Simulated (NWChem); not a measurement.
```
         SMILES        formula  geometry optimised at
-  ------------  -------------  ---------------------
A        [PbH2]  PbH2, singlet          PBE0/def2-SVP
B  [OH][Be][SH]         BeH2SO    PBE-D3(BJ)/def2-SVP
C      C#CB(F)F         C2HBF2          PBE0/def2-SVP
D       FB(F)Br          BBrF2          PBE0/def2-SVP
```

### Question
Rank by lowest singlet excitation energy, lowest first, as NWChem gives it at B3LYP/def2-SVP, TDA; def2 core potentials past Kr. Flexible species stand in one conformer each, which need not be the lowest.

### Answer
A (2.55 eV), C (5.26 eV), B (5.61 eV), D (6.86 eV)
